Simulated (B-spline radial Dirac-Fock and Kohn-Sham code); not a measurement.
# X-ray emission lines of Lr⁷⁺

System: lawrencium as Lr⁷⁺ in the configuration 1s2 2s2 2p6 3s2 3p6 3d10 4s2 4p6 4d10 4f14 5s2 5p6 5d10 5f10 6s2 6p6.

Input of the calculation (task.json; shells as n, l, electrons):

```json
{"items": [{
  "Z": 103,
  "q": 7,
  "cfg": [[1, 0, 2], [2, 0, 2], [2, 1, 6], [3, 0, 2], [3, 1, 6], [3, 2, 10], [4, 0, 2], [4, 1, 6], [4, 2, 10], [4, 3, 14], [5, 0, 2], [5, 1, 6], [5, 2, 10], [5, 3, 10], [6, 0, 2], [6, 1, 6]],
  "A": 266,
  "rrms": 5.9465,
  "do": ["binding"]
}]}
```

Command: `python xray_run.py task.json out`

Calculated with a radial finite-basis atomic code, using Dirac-Fock energy differences between relaxed states, corrected for Breit and QED terms. A line energy is the difference of two single-hole energies; the list is a selection of electric-dipole transitions between resolved j subshells. The model has no electron correlation.

```csv
line,energy (keV),wavelength (Å)
K-N3,151.428,0.081876
K-N2,150.982,0.082119
K-M3,147.083,0.084295
K-M2,145.472,0.085229
K-L3,130.597,0.094936
K-L2,123.853,0.10011
L1-O3,29.783,0.41630
L2-O4,28.929,0.42858
L1-N3,28.565,0.43404
L1-N2,28.118,0.44094
L2-N4,27.907,0.44428
L2-N1,26.916,0.46063
```
